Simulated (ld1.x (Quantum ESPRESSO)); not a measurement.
**Cutoff test, V, PAW**

ld1.x (Quantum ESPRESSO) 7.5 input, shortened:

```
&input
   title='V', zed=23., rel=1, dft='PBE', iswitch=3,
   config='[Ar] 3d3 4s1.5 4p0'
 /
 &inputp
   pseudotype=3, lpaw=.true., tm=.true., lloc=-1, rcloc=2.40,
   nlcc=.true., new_core_ps=.true., rcore=0.90,
   which_augfun='PSQ', rmatch_augfun_nc=.true.
 /
6
4S  1  0   1.50   0.00  2.35  2.70  0.0
4S  1  0   0.00  -0.20  2.35  2.70  0.0
3P  2  1   6.00   0.00  1.40  1.55  0.0
4P  3  1   0.00   0.00  1.40  1.55  0.0
3D  3  2   3.00   0.00  1.70  2.05  0.0
3D  3  2   0.00   2.30  1.70  2.05  0.0
 &test
   configts(1)='3p6 3d3 4s1.5 4p0'
 /
```

The pseudo-atom Hamiltonian at the reference potential is diagonalised in spherical Bessel functions j_l(qr) that vanish at 20 bohr, with q² up to the cutoff. All-electron valence levels (Ry): 4s -0.5661, 3p -3.5033, 4p -0.2955, 3d -0.6417.

Question: How do the lowest levels (Ry) of each channel move with the cutoff, and are there ghosts?

Answer:

| cutoff (Ry) | s #1 | s #2 | p #1 | p #2 | d #1 | f #1 | f #2 | Σ f·Δε (mRy) |
| --- | --- | --- | --- | --- | --- | --- | --- | --- |
| 8 | -0.5661 | -0.1059 | -2.6792 | -0.2224 | -0.0764 | 0.0283 | 0.1316 | 6640.8 |
| 15 | -0.5661 | -0.1059 | -3.3639 | -0.2604 | -0.5427 | 0.0283 | 0.1316 | 1133.5 |
| 25 | -0.5662 | -0.1059 | -3.4914 | -0.2763 | -0.6410 | 0.0283 | 0.1316 | 74.0 |
| 40 | -0.5662 | -0.1059 | -3.5026 | -0.2914 | -0.6417 | 0.0283 | 0.1316 | 4.3 |
| 55 | -0.5662 | -0.1059 | -3.5031 | -0.2953 | -0.6417 | 0.0283 | 0.1316 | 1.3 |
| 80 | -0.5662 | -0.1059 | -3.5033 | -0.2954 | -0.6417 | 0.0283 | 0.1316 | 0.3 |
| 400 | -0.5662 | -0.1059 | -3.5033 | -0.2955 | -0.6417 | 0.0283 | 0.1316 | 0.0 |

Result: no extra level below or beside the all-electron valence levels (s, p, d, f tested); 10 mRy is reached at 35 Ry and 1 mRy at 60 Ry.

Timing: the run behind this took 6.3 s (wall time) on one thread (processor not recorded).
